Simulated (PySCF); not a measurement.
The PySCF input:
```python
from pyscf import gto, scf, dft

mol = gto.Mole()
mol.atom = '''
    F    -1.069555   -1.297311    0.037321
    Ge    0.000000    0.000000   -0.000000
    F     1.658496   -0.277901   -0.022770
    F    -0.588941    1.575212   -0.014551
'''
mol.basis = '3-21g'
mol.charge = 1
mol.spin = 0
mol.verbose = 4
mol.build()

mf = dft.RKS(mol)
mf.xc = 'b3lyp'
mf = mf.density_fit(auxbasis='def2-universal-jkfit')
mf.kernel()
```

Question: Estimate the Mulliken (on the basis functions themselves) charges in atom order that PySCF with DF-B3LYP/3-21G returns for this input.

Answer: F1 -0.23, Ge2 1.69, F3 -0.23, F4 -0.23

Question: What number of basis functions does DF-B3LYP/3-21G give?

Answer: 49

Question: Give the total energy at the level DF-B3LYP/3-21G.

Answer: -2364.6195 Eh

Question: What is the computed nuclear repulsion energy (DF-B3LYP/3-21G)?

Answer: 316.0064 Eh

Question: Give the HOMO-LUMO gap at the level DF-B3LYP/3-21G.

Answer: 7.46 eV

Question: Predict the HOMO energy from DF-B3LYP/3-21G.

Answer: -18.65 eV
